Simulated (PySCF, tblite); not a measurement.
Structures optimised with GFN2-xTB, isolated species. One conformer each, none proved a minimum here. Atom numbers follow the mapped SMILES.

Problem. Rank these C–P bonds from shortest to longest.
A. P5–C6 in `[CH3:1][S:2][c:3]1[cH:4][p:5][cH:6][c:7]([CH3:8])[n:9]1` with C1–S2–C3–C4 180°
B. P6–C7 in `[F:1][C:2]([F:3])=[C:4]([F:5])[P:6]1[CH2:7][CH2:8]1` with C2–C4–P6–C7 156°
C. C2–P3 in `[CH2:1]=[CH:2]/[P:3]=[CH:4]\[C:5]([F:6])([F:7])[F:8]` with C1–C2–P3–C4 -79°

Solution. A (1.734 Å), C (1.824 Å), B (1.848 Å).

- 1.734 Å: aromatic, ends: phosphorus bonded to 2 C; aromatic CH carbon, in a 6-membered ring
- 1.824 Å: drawn single, ends: alkene CH carbon; phosphorus bonded to 2 C
- 1.848 Å: drawn single, phosphine phosphorus to sp3 carbon bound to phosphorus, in a 3-membered ring

Problem. Rank these C–O bonds from shortest to longest.
A. C3–O10 in `[CH2:1]=[N:2][C:3]1=[CH:4][CH2:5][S:6](=[O:7])(=[O:8])[CH2:9][O:10]1` with C1–N2–C3–C4 -167°, C3–C4–C5–S6 -8°, C4–C5–S6–O7 151°, C5–S6–C9–O10 -61°, S6–C9–O10–C3 54°
B. C8–O9 in `[CH3:1][C:2]([CH3:3])([CH3:4])[CH2:5][C@H:6]([F:7])[C:8](=[O:9])[Cl:10]` with C2–C5–C6–F7 -79°, C5–C6–C8–O9 -83°
C. C3–O4 in `[CH2:1]=[CH:2][c:3]1[o:4][cH:5][cH:6][n+:7]1[CH2:8][CH3:9]` (charge +1) with C1–C2–C3–O4 0°, C6–N7–C8–C9 -93°

Solution. B (1.187 Å), C (1.317 Å), A (1.379 Å).

- 1.187 Å: drawn double, acyl halide carbon to carbonyl oxygen
- 1.317 Å: aromatic, substituted aromatic carbon to ring oxygen, in a 5-membered ring
- 1.379 Å: drawn single, vinylic carbon bearing oxygen to cyclic ether oxygen, in a 6-membered ring

All values are computed, not measured.

Cost: 4 of the runs behind this (inputs of 12 to 22 atoms) took 0.22 to 44 s of wall time each, on one thread of Intel Xeon 6975P-C or Intel Xeon Platinum 8375C (where recorded). Some hosts were shared, so the times are rough.
